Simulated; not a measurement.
Reaction (hydrogenolysis of the Si–C bond): `C[SiH2]C(N)F` + H₂ → `NC(F)[SiH3]` + CH₄

Gas-phase electronic energies from the program, PBE0-D4/def2-TZVP geometries. CCSD(T)/CBS adds triple-zeta CCSD(T) − MP2 to the extrapolated MP2 energy (def2 sets, frozen cores). This one scheme is used for every species. DFT in def2-TZVPP. B3LYP here is the variant with VWN-RPA as its local correlation; programs differ in this. One conformer a species, not always the lowest.

`C[SiH2]C(N)F`:

Cartesian coordinates in Å:
```
C 0.015 -0.517 -1.714
Si 0.733 -0.827 -0.017
C 0.166 0.543 1.182
N -1.228 0.719 1.171
F 0.869 1.733 0.821
H 0.389 -1.253 -2.429
H -1.075 -0.591 -1.705
H 0.295 0.476 -2.074
H 0.281 -2.137 0.524
H 2.219 -0.813 -0.059
H 0.488 0.328 2.206
H -1.597 0.932 0.255
H -1.553 1.407 1.838
```

H₂:

Cartesian coordinates in Å:
```
H -0.110 0.326 -0.145
H 0.110 -0.326 0.145
```

`NC(F)[SiH3]`:

```xyz
10

N    -0.736   -0.848    0.979
C    -0.298    0.392    0.488
F    -1.362    1.203    0.000
Si    0.954    0.175   -0.932
H    -1.149   -1.439    0.271
H    -1.354   -0.775    1.776
H     0.139    0.967    1.311
H     0.379   -0.792   -1.906
H     2.227   -0.362   -0.389
H     1.198    1.479   -1.597
```

CH₄:

Z-matrix (Å, degrees):
```
C
H 1 1.090
H 1 1.090 2 109.5
H 1 1.090 2 109.5 3 -120.0
H 1 1.090 2 109.5 3 120.0
```

```
             level  ΔE (kJ/mol)  difference from CCSD(T)/CBS
            PBE-D4        -22.3                          1.0
         r2SCAN-D4        -22.3                          1.0
           PBE0-D4        -24.5                         -1.2
          B3LYP-D4        -27.0                         -3.7
           ωB97X-V        -25.7                         -2.4
           ωB97M-V        -23.4                         -0.1
            B2PLYP        -30.8                         -7.5
               PBE        -28.2                         -4.9
            r2SCAN        -24.0                         -0.7
              PBE0        -29.7                         -6.4
             B3LYP        -36.2                        -12.9
     HF/def2-TZVPP        -47.4                        -24.1
    MP2/def2-TZVPP        -20.7                          2.6
SCS-MP2/def2-TZVPP        -26.9                         -3.6
   CCSD/def2-TZVPP        -29.6                         -6.3
CCSD(T)/def2-TZVPP        -25.7                         -2.4
     HF/def2-QZVPP        -47.2                        -23.9
    MP2/def2-QZVPP        -19.3                          4.0
SCS-MP2/def2-QZVPP        -25.4                         -2.1
      HF/CBS(def2)        -47.2                        -23.9
     MP2/CBS(def2)        -18.3                          5.0
    CCSD/CBS(def2)        -27.2                         -3.9
       CCSD(T)/CBS        -23.3                            0
```

Largest T1 diagnostic among the species: 0.012.

In def2-TZVPP, CCSD(T) changes the Hartree–Fock value by +21.7 kJ/mol (the triples alone add +3.9 kJ/mol) and MP2 changes it by +26.7 kJ/mol. The D4 term adds +9.2 kJ/mol with B3LYP and +5.2 kJ/mol with PBE0; it sums over pairs of atoms, weighted by their polarisabilities, and B3LYP, whose exchange is more repulsive, gets the larger term.

CCSD(T)/CBS has its own doubt, a few kJ/mol and more with outer-core shells, so smaller differences from it don't rank the levels.

Wall-clock times of runs on species here (2 to 13 atoms): B97M-V/def2-TZVPP single point (3 runs), 0.15 to 12 s each on 2 threads; PBE0-D4/def2-TZVPP single point (4 runs), 0.05 to 4.2 s each on 2 to 4 threads; CCSD(T)/def2-QZVPP single point (2 runs), 0.15 to 4.8 s each on 2 threads; wB97X-V/def2-TZVPP single point (4 runs), 0.15 to 11 s each on 2 to 4 threads; PBE0-D4/def2-TZVP relaxation (4 runs), 0.15 to 33 s each on 2 to 4 threads; CCSD(T)/def2-TZVPP single point (4 runs), 0.1 s to 3.3 min each on 2 to 4 threads. They ran on Arm Neoverse V1 or Arm Neoverse V2 (where recorded). Some hosts were shared, so the times are rough. The program was a development build.
